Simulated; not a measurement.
Calculated with an electronic-structure code (gas phase, PBE0-D4/def2-TZVP geometries, no zero-point term in ΔE). CCSD(T)/CBS adds triple-zeta CCSD(T) − MP2 to the extrapolated MP2 energy (def2 sets, frozen cores). This one scheme is used for every species. Functionals use def2-TZVPP. Elements past krypton have def2 core potentials. For I, Sn outer-core shells are correlated without core-valence functions, which leaves a few kJ/mol of doubt a bond. Each species was taken in one conformer, which may not be the lowest.

`[CH3][Sn]([F])([F])[SH]` + HI → `[CH3][Sn]([F])([F])[I]` + H₂S  (ligand exchange at the Sn–S bond)

```json
{"level": "BHLYP-D4", "ΔE (kJ/mol)": "-50.0", "difference from CCSD(T)/CBS": "-0.4"}
{"level": "ωB97M-V", "ΔE (kJ/mol)": "-43.9", "difference from CCSD(T)/CBS": "5.7"}
{"level": "B2PLYP", "ΔE (kJ/mol)": "-45.3", "difference from CCSD(T)/CBS": "4.3"}
{"level": "r2SCAN", "ΔE (kJ/mol)": "-45.2", "difference from CCSD(T)/CBS": "4.4"}
{"level": "PBE0", "ΔE (kJ/mol)": "-44.8", "difference from CCSD(T)/CBS": "4.8"}
{"level": "r2SCAN0", "ΔE (kJ/mol)": "-46.6", "difference from CCSD(T)/CBS": "3.0"}
{"level": "CAM-B3LYP", "ΔE (kJ/mol)": "-43.3", "difference from CCSD(T)/CBS": "6.3"}
{"level": "CCSD/def2-SVP", "ΔE (kJ/mol)": "-44.9", "difference from CCSD(T)/CBS": "4.7"}
{"level": "MP2/def2-QZVPP", "ΔE (kJ/mol)": "-51.2", "difference from CCSD(T)/CBS": "-1.6"}
{"level": "MP2/CBS(def2)", "ΔE (kJ/mol)": "-54.6", "difference from CCSD(T)/CBS": "-5.0"}
{"level": "CCSD(T)/CBS", "ΔE (kJ/mol)": "-49.6", "difference from CCSD(T)/CBS": "0"}
```

Largest T1 diagnostic among the species: 0.013.

From BLYP to BHLYP (50 % exact exchange), in def2-TZVPP and without D4, ΔE moves by −3.8 kJ/mol. At CCSD(T), def2-SVP lies +5.3 kJ/mol from the extrapolated value and def2-TZVPP +9.3 kJ/mol.

CCSD(T)/CBS has its own doubt, a few kJ/mol and more with outer-core shells, so smaller differences from it don't rank the levels.

Wall-clock times of runs on species here (2 to 9 atoms): PBE0-D4/def2-TZVPP single point (4 runs), 0.25 to 3.4 s each on 2 to 4 threads; CCSD(T)/def2-SVP single point (4 runs), 0.15 to 12 s each on 2 to 4 threads; CCSD(T)/def2-QZVPP single point (2 runs), 2.6 to 8 s each on 2 threads; wB97M-V/def2-TZVPP single point (4 runs), 0.7 to 13 s each on 2 to 4 threads; MP2/def2-QZVPP single point (2 runs), 16 to 19 s each on 4 threads; CCSD(T)/def2-TZVPP single point (4 runs), 0.3 s to 5.3 min each on 2 to 4 threads. The processor was Arm Neoverse V2 (where recorded). Some hosts were shared with other jobs. The program was a development build.
